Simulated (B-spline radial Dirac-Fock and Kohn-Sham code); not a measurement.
# Ionisation of each subshell: Sg⁶¹⁺

System: the Sg⁶¹⁺ ion, configuration 1s2 2s2 2p6 3s2 3p6 3d10 4s2 4p6 4d9 (predicted ground configuration); nuclear rms radius 5.9666 fm (A = 269).

Input file task.json (cfg lists n, l and occupation; rrms is the nuclear radius in fm):

```json
{"items": [{
  "Z": 106,
  "q": 61,
  "cfg": [[1, 0, 2], [2, 0, 2], [2, 1, 6], [3, 0, 2], [3, 1, 6], [3, 2, 10], [4, 0, 2], [4, 1, 6], [4, 2, 9]],
  "A": 269,
  "rrms": 5.9666,
  "do": ["binding"]
}]}
```

Run with: `python xray_run.py task.json out`

Calculated with a radial B-spline solver, using Dirac-Fock (average of configuration) total-energy differences with a finite nucleus, the Breit interaction including its frequency dependence, and self-energy and vacuum-polarisation corrections. Correlation energy is missing from these numbers. Energies are counted from the vacuum level. Subshells whose hole state is unreliable or did not converge are left out.

All terms are in eV, carry their sign (relaxation lowers the binding energy) and add up to the binding energy; ⟨r⟩ is the mean radius of the orbital in the initial state.

| subshell | −ε (Koopmans) | relaxation | Gaunt | retardation | self-energy | vacuum polarisation | binding energy | ⟨r⟩ (bohr) |
| --- | --- | --- | --- | --- | --- | --- | --- | --- |
| 1s | 169520.4 | -83.21 | -887.93 | 86.66 | -627.20 | 197.74 | 168206.4 | 0.011 |
| 2s | 36502.9 | -35.16 | -120.64 | 10.28 | -114.55 | 35.93 | 36278.7 | 0.045 |
| 2p1/2 | 35485.4 | -42.19 | -198.23 | 16.12 | -20.16 | 7.26 | 35248.2 | 0.035 |
| 2p3/2 | 27506.0 | -32.64 | -115.08 | 29.64 | -10.63 | -0.94 | 27376.4 | 0.048 |
| 3s | 12163.2 | -10.56 | -27.48 | 2.58 | -27.27 | 8.78 | 12109.2 | 0.117 |
| 3p1/2 | 11698.7 | -12.05 | -43.04 | 2.79 | -5.62 | 1.99 | 11642.8 | 0.108 |
| 3p3/2 | 9739.5 | -8.95 | -25.03 | 6.63 | -3.21 | -0.29 | 9708.6 | 0.129 |
| 3d3/2 | 9042.8 | -11.56 | -18.73 | 1.80 | 1.35 | -0.33 | 9015.4 | 0.111 |
| 4s | 5489.6 | -1.89 | -9.02 | 0.98 | -8.76 | 2.83 | 5473.8 | 0.239 |
| 4p1/2 | 5271.1 | -2.11 | -13.63 | 1.00 | -1.77 | 0.66 | 5255.2 | 0.234 |
| 4p3/2 | 4632.1 | -1.53 | -7.85 | 2.27 | -1.06 | -0.10 | 4623.8 | 0.265 |
| 4d | 4234.1 | -1.67 | -4.80 | 0.78 | 0.23 | -0.10 | 4228.6 | 0.262 |

For the deepest level, K (1s), the Breit terms make up -0.476 % of the binding energy, QED -0.255 % and orbital relaxation -0.049 %.

Spin-orbit splittings: 2p 7871.8 eV, 3p 1934.2 eV, 4p 631.4 eV.

Going to the tabulated ground configuration of the next ion removes an electron from N4,5 (4d), computed at 4228.6 eV. NIST lists 4178 ± 12 eV as the ionisation energy of this species (theoretical), -50.57 eV from the computed value. Where a p, d or f shell is open in either ion the computed value averages over both j values and all terms, while the table refers to the lowest levels; that difference holds spin-orbit splitting (largest in heavy or highly charged ions), term energies where several electrons share open shells, and correlation, and it can reach 10 % or more.
